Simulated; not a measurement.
Program: an electronic-structure code.

Input:

```yaml
crystal:
  periodic: [false, false, false]
  atoms:
    - { symbol: Hf, position_ang: [-0.066597, 0.018169, 0.191268] }
    - { symbol: Cl, position_ang: [0.567868, -0.200268, 2.483446] }
    - { symbol: F, position_ang: [1.65416, 0.058234, -0.646349] }
    - { symbol: F, position_ang: [-0.704136, 1.733277, -0.398859] }
    - { symbol: F, position_ang: [-0.771077, -1.536953, -0.692853] }
    - { symbol: "N", position_ang: [-2.342508, -0.014393, 1.07609] }
    - { symbol: H, position_ang: [-2.899043, -0.769125, 0.667256] }
    - { symbol: H, position_ang: [-2.839207, 0.858465, 0.882595] }
    - { symbol: H, position_ang: [-2.371359, -0.147406, 2.089306] }
basis:
  gaussian: { orbitals: def2-SVP }
hamiltonian:
  xc: r2scan
  dispersion: d4
neb:
  order_check: false
  images: 7
  f_tol: 0.05
  max_iterations: 8
  final_atoms:
    - { symbol: Hf, position_ang: [-0.17333259, 0.26895227, 0.13354599] }
    - { symbol: Cl, position_ang: [0.3156847, 0.62249635, 2.49238063] }
    - { symbol: F, position_ang: [1.22841214, -0.96367992, -0.25998369] }
    - { symbol: F, position_ang: [0.17526351, 2.03078169, -0.50944795] }
    - { symbol: F, position_ang: [-1.37621439, -0.29352828, -1.28442637] }
    - { symbol: "N", position_ang: [-2.23053581, -0.335481, 1.16514227] }
    - { symbol: H, position_ang: [-2.44736372, -1.32023632, 0.98479359] }
    - { symbol: H, position_ang: [-3.00993615, 0.18463123, 0.75188567] }
    - { symbol: H, position_ang: [-2.2538767, -0.19393602, 2.17800986] }
  initial_path:
    images:
      - { positions_ang: [[-0.066597, 0.018169, 0.191268], [0.567868, -0.200268, 2.483446], [1.65416, 0.058234, -0.646349], [-0.704136, 1.733277, -0.398859], [-0.771077, -1.536953, -0.692853], [-2.342508, -0.014393, 1.07609], [-2.899043, -0.769125, 0.667256], [-2.839207, 0.858465, 0.882595], [-2.371359, -0.147406, 2.089306]] }
      - { positions_ang: [[-0.0494699, 0.01832624, 0.14435078], [0.42418891, -0.16604707, 2.58068672], [1.70837359, 0.05344535, -0.6471833], [-0.76060874, 1.71296112, -0.45215266], [-0.81013681, -1.54722988, -0.69577892], [-2.35250412, -0.01220869, 1.00392908], [-2.94940608, -0.72662432, 0.57087982], [-2.79723141, 0.78822012, 1.06797375], [-2.18510445, -0.12084287, 2.07919473]] }
      - { positions_ang: [[-0.0323428, 0.01848348, 0.09743356], [0.28050982, -0.13182614, 2.67792743], [1.76258718, 0.0486567, -0.6480176], [-0.81708148, 1.69264524, -0.50544632], [-0.84919663, -1.55750677, -0.69870483], [-2.36250023, -0.01002438, 0.93176817], [-2.99976915, -0.68412364, 0.47450363], [-2.75525581, 0.71797524, 1.25335251], [-1.9988499, -0.09427973, 2.06908346]] }
      - { positions_ang: [[-0.01521569, 0.01864072, 0.05051634], [0.13683073, -0.09760521, 2.77516815], [1.81680077, 0.04386805, -0.6488519], [-0.87355423, 1.67232936, -0.55873998], [-0.88825644, -1.56778365, -0.70163075], [-2.37249635, -0.00784007, 0.85960725], [-3.05013223, -0.64162297, 0.37812745], [-2.71328022, 0.64773036, 1.43873126], [-1.81259535, -0.0677166, 2.05897218]] }
      - { positions_ang: [[0.00191141, 0.01879796, 0.00359912], [-0.00684836, -0.06338427, 2.87240887], [1.87101436, 0.0390794, -0.64968621], [-0.93002697, 1.65201347, -0.61203364], [-0.92731626, -1.57806053, -0.70455667], [-2.38249246, -0.00565576, 0.78744633], [-3.1004953, -0.59912229, 0.28175126], [-2.67130462, 0.57748549, 1.62411001], [-1.6263408, -0.04115346, 2.04886091]] }
      - { positions_ang: [[-0.04189959, 0.08133654, 0.03608584], [0.0737849, 0.10808588, 2.77740181], [1.7103638, -0.21161043, -0.55226058], [-0.65370435, 1.74670553, -0.58638721], [-1.03954079, -1.25692747, -0.84952409], [-2.3445033, -0.08811207, 0.88187032], [-2.93721241, -0.7794008, 0.45751184], [-2.7559625, 0.47927192, 1.40605393], [-1.78322477, -0.0793491, 2.08114815]] }
      - { positions_ang: [[-0.08571059, 0.14387512, 0.06857256], [0.15441817, 0.27955604, 2.68239475], [1.54971325, -0.46230026, -0.45483495], [-0.37738173, 1.84139758, -0.56074079], [-1.15176532, -0.93579441, -0.99449152], [-2.30651413, -0.17056838, 0.9762943], [-2.77392951, -0.95967931, 0.63327243], [-2.84062038, 0.38105836, 1.18799784], [-1.94010875, -0.11754474, 2.11343538]] }
      - { positions_ang: [[-0.12952159, 0.20641369, 0.10105928], [0.23505143, 0.45102619, 2.58738769], [1.38906269, -0.71299009, -0.35740932], [-0.10105911, 1.93608964, -0.53509437], [-1.26398986, -0.61466134, -1.13945894], [-2.26852497, -0.25302469, 1.07071828], [-2.61064661, -1.13995782, 0.80903301], [-2.92527826, 0.28284479, 0.96994176], [-2.09699272, -0.15574038, 2.14572262]] }
      - { positions_ang: [[-0.17333259, 0.26895227, 0.13354599], [0.3156847, 0.62249635, 2.49238063], [1.22841214, -0.96367992, -0.25998369], [0.17526351, 2.03078169, -0.50944795], [-1.37621439, -0.29352828, -1.28442637], [-2.23053581, -0.335481, 1.16514227], [-2.44736372, -1.32023632, 0.98479359], [-3.00993615, 0.18463123, 0.75188567], [-2.2538767, -0.19393602, 2.17800986]] }
  spring: -5.0
```

Launched with:

```bash
$ dft run input.yaml --threads 4 --pin off --max-ram 5120MiB --backend cpu --events-out ev --progress --plain --runs-dir out
```

Task: Does this input run?

Result: The program refused the input.

```
Error: invalid value for `neb.spring`: must be finite and > 0; got -5 eV/Å²
```

Run time: the r2SCAN-D4/def2-SVP path search behind this (9 atoms in its input) lasted 0.03 s of wall time on 4 threads of Arm Neoverse V2. The host was shared with other jobs. The program was a development build.
